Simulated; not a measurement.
Reactions of `O[SiH](O)N[Si](F)(F)F`.

Gas-phase electronic energies from the program, PBE0-D4/def2-TZVP geometries. CCSD(T)/CBS is the MP2 limit (def2-TZVPP, def2-QZVPP) plus CCSD(T) − MP2 in def2-TZVPP, frozen cores. This one scheme is used for every species. Functionals use def2-TZVPP. For Br outer-core shells are correlated without core-valence functions, which leaves a few kJ/mol of doubt a bond. Scalar relativity is left out up to krypton. One conformer a species, not always the lowest.

```tsv
reaction	B2PLYP (kcal/mol)	HF/CBS(def2) (kcal/mol)	ωB97M-V (kcal/mol)	CCSD(T)/CBS(def2) (kcal/mol)
`O[SiH](O)N[Si](F)(F)F` + `BCl` → `F[Si](F)(F)BCl` + `N[SiH](O)O`	26.7	31.2	27.8	27.1
`O[SiH](O)N[Si](F)(F)F` + `O[SiH](F)S` → `O[SiH](O)S[SiH](O)F` + `N[Si](F)(F)F`	1.3	5.0	0.7	0.6
`O[SiH](O)N[Si](F)(F)F` + `O[Si](Cl)(Cl)Cl` → `F[Si](F)(F)O[Si](Cl)(Cl)Cl` + `N[SiH](O)O`	-9.1	-12.4	-7.9	-9.1
`O[SiH](O)N[Si](F)(F)F` + `O[SiH2]O` → `O[SiH2]O[SiH](O)O` + `N[Si](F)(F)F`	-13.7	-16.1	-13.0	-13.5
`O[SiH](O)N[Si](F)(F)F` + `CN[SiH3]` → `CN([SiH3])[SiH](O)O` + `N[Si](F)(F)F`	2.0	3.5	1.5	1.0
`O[SiH](O)N[Si](F)(F)F` + `CC(C)(C)N` → `CC(C)(C)N[Si](F)(F)F` + `N[SiH](O)O`	2.7	3.9	2.2	2.3
`O[SiH](O)N[Si](F)(F)F` + `O[Si](F)(F)F` → `O[SiH](O)O[Si](F)(F)F` + `N[Si](F)(F)F`	-13.9	-17.5	-12.8	-13.4
`O[SiH](O)N[Si](F)(F)F` + `F[Si](F)(F)S` → `F[Si](F)(F)S[Si](F)(F)F` + `N[SiH](O)O`	9.4	12.4	8.8	8.8
`O[SiH](O)N[Si](F)(F)F` + `N[SiH](F)F` → `O[SiH](O)N[SiH](F)F` + `N[Si](F)(F)F`	0.9	0.6	0.9	0.7
`O[SiH](O)N[Si](F)(F)F` + HBr → `O[SiH](O)Br` + `N[Si](F)(F)F`	-6.1	-6.3	-5.5	-5.7
```

Largest T1 diagnostic: 0.013, for `F[Si](F)(F)BCl`.

Wall times of runs on species here (2 to 19 atoms): PBE0-D4/def2-TZVPP single point (23 runs), 0.5 to 16 s each on 2 to 5 threads, plus one NVIDIA H100 GPU for 9 of the runs; PBE0-D4/def2-TZVP vibrational analysis (18 runs), 3.1 s to 5.1 min each on 2 to 4 threads, plus one NVIDIA H100 GPU for 4 of the runs. They ran on various AMD EPYC and Arm Neoverse processors (where recorded). Some hosts and some GPUs were shared with other jobs. The program was a development build.
